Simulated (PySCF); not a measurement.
Isomers of C3H9FN2Si2, one GFN2-xTB conformer each. Single-point energies are computed at CAM-B3LYP/def2-SVPD (PySCF, gas phase, no added dispersion term), electronic only.

Problem. Rank them by CAM-B3LYP/def2-SVPD energy, lowest first (kJ/mol).
A. `[N:1]#[C:2][SiH2:3][CH2:4][C@@H:5]([F:6])[SiH2:7][NH2:8]` with C2–Si3–C4–C5 64°, Si3–C4–C5–F6 55°, C4–C5–Si7–N8 -59°, C5–Si7–N8–H -45° and 177°
B. `[H]/[N:1]=[CH:2]\[CH:3]=[CH:4]/[N:5]([SiH3:6])[SiH2:7][F:8]` with N1–C2–C3–C4 -177°, C3–C4–N5–Si6 29°, C4–N5–Si7–F8 7°
C. `[CH2:1]=[C:2]([F:3])[CH2:4][N:5]1[SiH2:6][NH:7][SiH2:8]1` with C1–C2–C4–N5 -100°, C2–C4–N5–Si6 -78°

Solution. B (0.0), C (17.1), A (88.3).

As drawn, the lowest has a C=N bond, an Si–F bond and a C=C bond outside aromatic rings, which the highest lacks; the highest has a C≡N group and an Si–C bond, which the lowest lacks. GFN2-xTB itself gives, in the same order: 0.0, 63.3, 290.6. Both levels put the same isomer lowest; measured from each level's own lowest isomer, the values differ by up to 202.3 kJ/mol (N#C[SiH2]C[C@@H](F)[SiH2]N: 290.6 against 88.3).

Problem. Which frontier levels, dipoles and rotational constants go with these structures?

Solution. 
```
                      SMILES  HOMO (eV, CAM-B3LYP/def2-SVPD)  LUMO (eV)  dipole (D)       A, B, C (MHz)
[H]/N=C\C=C/N([SiH3])[SiH2]F                           -7.86      -0.01        3.19  2352, 803.0, 626.2
     C=C(F)CN1[SiH2]N[SiH2]1                           -8.09       0.34        1.37   2446, 1027, 833.2
  N#C[SiH2]C[C@@H](F)[SiH2]N                           -9.23       0.53        4.71  2795, 645.7, 604.6
```

Problem. As an exercise, what shares would exp(−E/RT) give at 1000 K from these electronic energies alone (no entropy, no degeneracies)?

Solution. RT = 8.314 kJ/mol: [H]/N=C\C=C/N([SiH3])[SiH2]F 88.6 %, C=C(F)CN1[SiH2]N[SiH2]1 11.4 %, N#C[SiH2]C[C@@H](F)[SiH2]N under 0.1 %.

Cost: 3 timed runs behind this (TDDFT CAM-B3LYP/def2-SVPD; inputs of 17 atoms) took 71 s to 3.6 min of wall time each, on one thread of AMD EPYC or Arm Neoverse N1 (where recorded). Some hosts were shared with other jobs, which can slow a run.
